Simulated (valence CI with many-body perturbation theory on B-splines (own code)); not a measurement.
## Hyperfine factors and g values of No⁸⁸⁺

Computed by valence CI with perturbative core correlation (CI+MBPT): four valence electrons over a frozen Dirac-Fock core [Ne], a basis of 11 s, 11 p, 10 d, 8 f, 5 g, 2 h functions for each j, with the one-electron correlation potential Σ1, the two-electron term Σ2, the three-electron term Σ3, Breit, model QED; selected CI, second order for the rest, scaled by the run's own slope (own B-spline code, finite nucleus).

No measured spectrum was set against this ion. As an estimate, large intervals hold to a few tenths of a per cent, small ones and those within an open d or f shell to about a per cent. Among the levels kept, up to 640 cm⁻¹ of a level comes from second order outside the variational space, and about a tenth of that is noise between levels of different J, which matters for small intervals.

A/g_I is the dipole constant over the nuclear g factor μ/I (μ in nuclear magnetons, uniformly magnetised nucleus), B/Q the quadrupole constant per barn. Both hold the static response of the core; the bare values leave it out. Large factors of s and p1/2 electrons are usually good to 5 to 10 %; those of open d and f shells near neutrality can be off by tens of per cent, and small factors of p3/2, d and f electrons come from cancelling terms and can be off by a factor of two or in sign, in half-filled shells by more. B is blank for J = 1/2, where it vanishes, and for nearly pure S terms. Energies count from the lowest level. Levels with J = 0 are left out.

Levels are named by their leading jj configuration (3d3/2^4 stands for four electrons in 3d with j = 3/2), which in mixed levels can hold well under half, so a name can repeat and another be missing. Letters in brackets count levels of one name in rising energy.

| Level | E (eV) | g | A/g_I (MHz) | A/g_I bare | B/Q (MHz/b) | B/Q bare |
| --- | --- | --- | --- | --- | --- | --- |
| (3s^2 3p1/2 3p3/2) J=1 | 1770.0 | 1.476 | -2470000 | -2430000 | 750000 | 743000 |
| (3s^2 3p1/2 3p3/2) J=2 | 1782.3 | 1.138 | 3820000 | 3770000 | 1460000 | 1440000 |
| (3s 3p1/2^2 3p3/2) J=2 | 2063.1 | 1.464 | 8880000 | 8740000 | 1430000 | 1420000 |
| (3s 3p1/2^2 3p3/2) J=1 | 2095.0 | 1.023 | -6230000 | -6110000 | 609000 | 604000 |
| (3s^2 3p1/2 3d3/2) J=2 | 2101.0 | 0.752 | 3730000 | 3690000 | 331000 | 336000 |
| (3s^2 3p1/2 3d3/2) J=1 | 2182.3 | 0.911 | -4380000 | -4290000 | 335000 | 334000 |
| (3s 3p1/2^2 3d3/2) J=1 | 2401.8 | 0.460 | -8110000 | -7950000 | 136000 | 139000 |
| (3s 3p1/2^2 3d3/2) J=2 | 2413.9 | 1.083 | 8820000 | 8680000 | 269000 | 274000 |
| (3s^2 3p1/2 3d5/2) J=2 | 2487.7 | 1.266 | -1980000 | -1940000 | 223000 | 225000 |
| (3s^2 3p1/2 3d5/2) J=3 | 2491.7 | 1.084 | 2320000 | 2300000 | 250000 | 253000 |
| (3s 3p1/2^2 3d5/2) J=3 | 2781.7 | 1.313 | 5830000 | 5740000 | 243000 | 246000 |
| (3s 3p1/2^2 3d5/2) J=2 | 2804.3 | 1.031 | -5540000 | -5430000 | 199000 | 202000 |
| (3s^2 3p3/2^2) J=2 | 3565.9 | 1.303 | 688000 | 682000 | 44200 | 43700 |
| (3s 3p1/2 3p3/2^2) J=2 [a] | 3814.2 | 1.498 | 4730000 | 4650000 | 118000 | 117000 |
| (3s 3p1/2 3p3/2^2) J=3 | 3844.4 | 1.292 | 7990000 | 7860000 | 77800 | 77300 |
| (3s 3p1/2 3p3/2^2) J=2 [b] | 3873.2 | 1.103 | 1460000 | 1450000 | -7940 | -7540 |
| (3s 3p1/2 3p3/2^2) J=1 [a] | 3878.5 | 1.221 | 4110000 | 4050000 | -922000 | -914000 |
| (3s 3p1/2 3p3/2^2) J=1 [b] | 3902.7 | 1.307 | 8140000 | 8010000 | 870000 | 861000 |
| (3s^2 3p3/2 3d3/2) J=3 | 3929.6 | 1.055 | 874000 | 872000 | 1690000 | 1680000 |
| (3s^2 3p3/2 3d3/2) J=1 | 3948.6 | 1.129 | 1080000 | 1070000 | -783000 | -778000 |
| (3s^2 3p3/2 3d3/2) J=2 | 3951.8 | 1.041 | -465000 | -443000 | -73800 | -73100 |
| (3s 3p1/2 3p3/2 3d3/2) J=2 [a] | 4129.2 | 1.075 | 1830000 | 1820000 | -95900 | -95100 |
| (3s 3p1/2 3p3/2 3d3/2) J=1 [a] | 4139.2 | 1.079 | 2750000 | 2710000 | -675000 | -672000 |
| (3s 3p1/2 3p3/2 3d3/2) J=3 [a] | 4148.1 | 1.096 | 5070000 | 4990000 | 636000 | 633000 |
| (3s 3p1/2 3p3/2 3d3/2) J=4 | 4174.7 | 1.115 | 6310000 | 6220000 | 1650000 | 1640000 |
| (3s 3p1/2 3p3/2 3d3/2) J=2 [b] | 4176.3 | 1.249 | 4680000 | 4610000 | -71900 | -73300 |
| (3s 3p1/2 3p3/2 3d3/2) J=2 [c] | 4192.6 | 0.899 | 4320000 | 4260000 | -518000 | -512000 |
| (3s 3p1/2 3p3/2 3d3/2) J=3 [b] | 4208.5 | 1.115 | 4130000 | 4070000 | 1120000 | 1120000 |
| (3s 3p1/2 3p3/2 3d3/2) J=1 [b] | 4216.6 | 1.375 | 1.28e+07 | 1.26e+07 | 500000 | 498000 |
| (3s 3p1/2 3p3/2 3d3/2) J=3 [c] | 4219.7 | 1.034 | 2000000 | 1980000 | 1350000 | 1340000 |
| (3s 3p1/2 3p3/2 3d3/2) J=1 [c] | 4221.6 | 1.002 | 1.17e+07 | 1.15e+07 | 316000 | 315000 |
| (3s 3p1/2 3p3/2 3d3/2) J=2 [d] | 4228.6 | 1.234 | 1530000 | 1510000 | 808000 | 799000 |
| (3s^2 3p3/2 3d5/2) J=4 | 4249.2 | 1.224 | 343000 | 345000 | 1800000 | 1780000 |
| (3s 3p1/2 3p3/2 3d3/2) J=2 [e] | 4259.7 | 0.977 | -816000 | -788000 | 120000 | 123000 |

The run behind this took 73 s on one thread of Intel Xeon 6975P-C (Granite Rapids). The host was shared, so the time is rough.
